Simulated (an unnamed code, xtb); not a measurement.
One start relaxed at several levels (xtb for GFN2-xTB, else the unnamed code in def2-TZVP; the unnamed code runs restricted): C2H8FSi2 (charge +1), drawn as [CH2+][Si@@H](F)C[SiH3].

```xyz
13

Si    -0.2448    -1.2368     1.3416
F      1.6661     1.5650    -1.6698
C     -1.1582     1.1278    -1.3316
Si     0.5394     0.4508    -1.0934
C      0.8589     0.1373     0.7216
H      0.0018    -2.4569     0.5586
H      0.0524    -1.4966     2.7577
H     -1.6544    -0.8409     1.2068
H     -1.2933     2.1074    -1.7763
H     -2.0221     0.5459    -1.0305
H      0.6767    -0.8073    -1.8422
H      1.9189    -0.1590     0.8590
H      0.6585     1.0633     1.2986
```
Charge +1, spin multiplicity 1.

Bonds are judged by distance (1.2 times the sum of covalent radii, 1.32 for bridging hydrogen, 1.5 where pieces are held stiffly; atoms across a flat four-ring of two O, N, S or halogen bridges, and doubly bridged s-block atoms, are not joined).

```tsv
level	first stationary point	lowering from it (kcal/mol)	final structure	point group	C–C bonds (Å)	C–Si bonds (Å)	F–Si bonds (Å)	lowest mode (cm⁻¹)	rough cost (core-s, shared machine)
GFN2-xTB	minimum	0.0	C1C[SiH2][F+][SiH2]1	C2	1.548	1.901	1.842	102	-
PBE-D3(BJ)	minimum	0.0	?	?	?	?	?	46	500
```

Q: Estimate the withheld PBE-D3(BJ) entries.

A: 
- PBE-D3(BJ), final structure: formed C–C (bonds: 1 C–C, 4 C–H, 3 C–Si, 1 F–Si, 4 H–Si)
- PBE-D3(BJ), point group: C1
- PBE-D3(BJ), C–C bonds (Å): 1.581
- PBE-D3(BJ), C–Si bonds (Å): 1.796 to 2.196
- PBE-D3(BJ), F–Si bonds (Å): 1.576

PBE-D3(BJ): Another start of this set ends 30.9 kcal/mol lower at this level (bonds 5 C–H, 3 C–Si, 1 F–Si, 4 H–Si, 1 Si–Si; C1).
